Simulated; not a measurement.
**Reading a saddle point**

A first-order saddle point of CH₆FNOSi, closed shell, PBE0-D4/def2-TZVP, with one imaginary mode of 826i cm⁻¹:

```xyz
11
angstrom
H -0.7845 -0.9344 -1.6352
O -0.3954 -1.2235 -0.6969
C -0.0547 -0.1219 -0.1023
Si 0.6958 -0.3093 1.6404
N -0.2396 1.0047 -0.7135
H -0.7274 0.7775 -1.7913
F -1.1463 -0.0087 -2.6183
H 1.9304 -1.1179 1.5249
H -0.3033 -0.9791 2.5031
H 0.9986 1.0560 2.1365
H 0.0265 1.8566 -0.2471
```

Basis: def2-TZVPP and def2-QZVPP; cores frozen in the correlated methods. Extrapolation: Hartree–Fock as exp(−7.88 √X), correlation as X^−2.97.

Which contacts change along the imaginary mode, and what lies on either side? (A judgement: the text doesn't fix the answer.)

By the calculation: The step is CH₅NOSi ([NH][C]([OH])[SiH3]) + HF → CH₅NOSi ([NH2][C]([O])[SiH3]) + HF, with the molecules in contact on both sides. Shortening one way: H1–F7, N5–H6; lengthening the same way: H1–O2, H6–F7.
```
 pair  one side (Å)  saddle (Å)  other side (Å)
H1–F7          1.79        1.40            0.97
N5–H6          1.54        1.20            1.01
H1–O2          0.99        1.06            1.56
H6–F7          0.99        1.22            2.07
```

Which side is lower, and how far does the saddle lie above each? (Judge from chemistry; the value comes from the calculation.)

Computed: The side with H1–F7, N5–H6 short is lower by 0.381 eV; the saddle lies 0.603 eV above it and 0.222 eV above the other (CCSD(T) at an estimated basis limit (MP2 extrapolated from triple and quadruple zeta, plus CCSD(T) − MP2 in triple zeta); electronic energies).

The T1 diagnostic stays at or below 0.016.

Labels in which every atom is bracketed show which atoms are joined, not bond orders.

For scale, one of the runs: CCSD(T)/def2-TZVPP, 250 basis functions, launched by `dft run in.yaml --threads 8 --pin off --events-out ev --progress --plain --max-ram 19148MiB`. The run took 110 s on 8 CPU threads of an Arm Neoverse V1 (shared host), with 5.6 GiB of host memory at its peak.
